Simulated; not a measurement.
Input:

Input:
```yaml
crystal:
  periodic: [false, false, false]
  atoms:
    - {symbol: Ge, position_ang: [-0.00000000, -0.00000000, -0.76210370]}
    - {symbol: Cl, position_ang: [0.00000000, 0.00000000, 1.43454814]}
basis:
  gaussian:
    orbitals: STO-3G
magnetization: {spin_polarized: true, initial_magnetization: 1}
correlation: {method: fci, electrons: outside_noble_gas}
```

Problem. What final total energy does it print?

Solution. -2506.35532 Eh (FCI/STO-3G). The basis has 27 functions.
